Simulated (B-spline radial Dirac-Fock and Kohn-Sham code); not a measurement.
Compton profile of Rn⁵⁸⁺

System: the Rn⁵⁸⁺ ion, configuration [Ar] 3d10.

Input of the calculation (task.json; shells as n, l, electrons):

```json
{"items": [{
  "Z": 86,
  "q": 58,
  "cfg": [[1, 0, 2], [2, 0, 2], [2, 1, 6], [3, 0, 2], [3, 1, 6], [3, 2, 10]],
  "A": 222,
  "rrms": 5.6915,
  "do": ["scatter"],
  "s": [0.0, 0.05, 0.1, 0.15, 0.2, 0.25, 0.3, 0.35, 0.4, 0.45, 0.5, 0.6, 0.7, 0.8, 0.9, 1.0, 1.1, 1.2, 1.4, 1.6, 1.8, 2.0, 2.5, 3.0, 3.5, 4.0, 5.0, 6.0],
  "pz": [0, 0.1, 0.14, 0.21, 0.3, 0.42, 0.61, 0.87, 1.3, 1.8, 2.6, 3.7, 5.3, 7.6, 11.0, 16.0, 22.0, 32.0, 46.0, 66.0, 95.0],
  "hv_scatter": [2000, 5000, 8047.8, 17479.3, 50000, 200000, 500000, 1000000]
}]}
```

Command: `python xray_run.py task.json out`

Calculated with a radial finite-basis atomic code, using the impulse approximation on configuration-average Dirac-Fock orbitals. pz is in atomic units of momentum; subshell profiles are per electron, for a selection of subshells; open shells are spread over both j values by their weights.

```csv
pz,J total,J 1s1/2,J 2p1/2,J 2p3/2,J 3d5/2
0,0.7843,0.00823,0.0142,0.0164,0.0263
0.87,0.7824,0.00823,0.0142,0.0164,0.0263
1.3,0.7800,0.00823,0.0142,0.0164,0.0263
1.8,0.7760,0.00822,0.0142,0.0164,0.0263
2.6,0.7670,0.00822,0.0142,0.0164,0.0263
3.7,0.7492,0.00820,0.0142,0.0164,0.0263
5.3,0.7126,0.00816,0.0142,0.0163,0.0262
7.6,0.6406,0.00808,0.0141,0.0162,0.0256
11,0.5103,0.00792,0.0138,0.0157,0.0230
16,0.3310,0.00758,0.0128,0.0141,0.0157
22,0.1911,0.00707,0.0108,0.0112,0.00757
32,0.08418,0.00603,0.00689,0.00619,0.00171
46,0.03314,0.00452,0.00303,0.00220,0.000216
66,0.01229,0.00277,0.000886,0.000481,1.69e-05
95,0.004285,0.00130,0.000186,6.95e-05,< 1e-6
```

J(0) = 0.7843. The 3p3/2 subshell gives the largest part, 20 %.

Mean momentum ⟨p⟩ by subshell (a.u.): 1s1/2 98.3, 2s1/2 35.1, 2p1/2 45.8, 2p3/2 38.3, 3s1/2 18.1, 3p1/2 21.5, 3p3/2 19.3, 3d3/2 23.1, 3d5/2 22.4.
